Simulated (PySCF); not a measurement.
These 3 structures share the formula C10H26N2Si. Method used: PBE0-D3(BJ)/def2-SVP geometry optimisation, gas phase (PySCF 2.14.0). Energies are electronic, without zero-point or thermal terms, for one conformer each. No frequencies were run at this level. Point groups hold within 0.08 Å.

Question: Rank from lowest to highest electronic energy at this level (kJ/mol).
A. `CC(C)(C)N[Si](C)(C)NC(C)(C)C` (SiMe2(NHtBu)2)
B. SiEt2(NHiPr)2, `CC[Si](CC)(NC(C)C)NC(C)C`
C. SiMe2(NEt2)2, `C(C)N([Si](C)(N(CC)CC)C)CC`

Answer: A (0.0), B (35.3), C (55.2).

| SMILES | E (Eh) | E rel (kJ/mol) | dipole (D) | point group | A, B, C (MHz) |
| --- | --- | --- | --- | --- | --- |
| CC(C)(C)N[Si](C)(C)NC(C)(C)C | -794.65181 | 0.0 | 0.32 | C1 | 998.5, 417.6, 374.6 |
| CC[Si](CC)(NC(C)C)NC(C)C | -794.63837 | 35.3 | 0.93 | C1 | 652.4, 551.7, 432.7 |
| CCN(CC)[Si](C)(C)N(CC)CC | -794.63079 | 55.2 | 0.08 | near C2 | 750.9, 533.1, 455.7 |

Q: How do the relative energies change in single points at PBE0/pcSseg-1 (no added dispersion term) on the same geometries?

A: 
| SMILES | PBE0-D3(BJ)/def2-SVP (kJ/mol) | PBE0/pcSseg-1 (kJ/mol) | shift |
| --- | --- | --- | --- |
| CC(C)(C)N[Si](C)(C)NC(C)(C)C | 0.0 | 0.0 | 0.0 |
| CC[Si](CC)(NC(C)C)NC(C)C | 35.3 | 41.1 | +5.8 |
| CCN(CC)[Si](C)(C)N(CC)CC | 55.2 | 62.1 | +6.9 |

Each column counts from its own lowest isomer. The order is unchanged; the largest shift is 6.9 kJ/mol.

Q: As an exercise, what shares would exp(−E/RT) give at 1000 K from these electronic energies alone (no entropy, no degeneracies)?

A: RT = 8.314 kJ/mol: CC(C)(C)N[Si](C)(C)NC(C)(C)C 98.5 %, CC[Si](CC)(NC(C)C)NC(C)C 1.4 %, CCN(CC)[Si](C)(C)N(CC)CC 0.1 %.

Wall-clock times with 39 atoms in the input: PBE0/pcSseg-1 NMR shielding (3 runs), 97 s to 1.8 min each; PBE0-D3(BJ)/def2-SVP geometry optimisation (3 runs), 5.7 to 15 min each. They ran on 2 threads of various AMD EPYC and Intel Xeon processors. This isn't a like-for-like benchmark. The hosts were shared, so the times are rough.
